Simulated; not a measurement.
Input (CCSD(T)/6-31G*):

Input:
```yaml
crystal:
  periodic: [false, false, false]
  atoms:
    - {symbol: Ge, position_ang: [-0.00000000, -0.00000000, -0.67615959]}
    - {symbol: S, position_ang: [0.00000000, 0.00000000, 1.35231918]}
basis:
  gaussian:
    orbitals: 6-31G*
magnetization: {spin_polarized: false}
correlation: {method: ccsd_t, electrons: outside_noble_gas}
```

Output:

```
Functional definition: HF
integrals: 0.02 GiB planned
476 factors; integrals over basis functions are off by at most 7.0e-4 eV
mean field: 0.14 GiB planned
mean field evaluation 1: about -67282.0182 eV, gradient 1.9e1 eV
mean field evaluation 2: about -67282.0361 eV, gradient 1.9e1 eV
mean field evaluation 4: about -67283.5927 eV, gradient 1.8e0 eV
mean field evaluation 8: about -67283.6060 eV, gradient 1.9e-4 eV
mean field evaluation 16: about -67283.5673 eV, gradient 1.8e0 eV
mean field -67283.60599245 eV, -2472.6269137563 hartree, gradient 8.9e-7 eV, S^2 0.000000; 0 other end points of the search recorded, 0 dependent functions left out
19 core orbitals not correlated
reference -67283.60599245 eV, -2472.6269137563 hartree; 5, 5 occupied and 30, 30 virtual orbitals, 476 factors
second order -5.30409509 eV of doubles, -0.00000000 eV of singles
coupled cluster: 0.07 GiB planned
cycle   1  -5.53006878 eV  change   -2.3e-1 eV  update   1.1e-1
cycle   2  -5.76446933 eV  change   -2.3e-1 eV  update   3.8e-2
cycle   3  -5.85092179 eV  change   -8.6e-2 eV  update   2.6e-2
cycle   4  -5.84395404 eV  change    7.0e-3 eV  update   6.8e-3
cycle   5  -5.84394786 eV  change    6.2e-6 eV  update   2.3e-3
cycle   6  -5.84382793 eV  change    1.2e-4 eV  update   4.9e-4
cycle   7  -5.84389216 eV  change   -6.4e-5 eV  update   1.0e-4
cycle   8  -5.84388824 eV  change    3.9e-6 eV  update   3.3e-5
cycle   9  -5.84387397 eV  change    1.4e-5 eV  update   7.9e-6
cycle  10  -5.84387295 eV  change    1.0e-6 eV  update   1.9e-6
perturbative correction -0.31387292 eV, -0.0115346171 hartree
Total energy: -67289.76373832 eV, -2472.8532067432 hartree
```
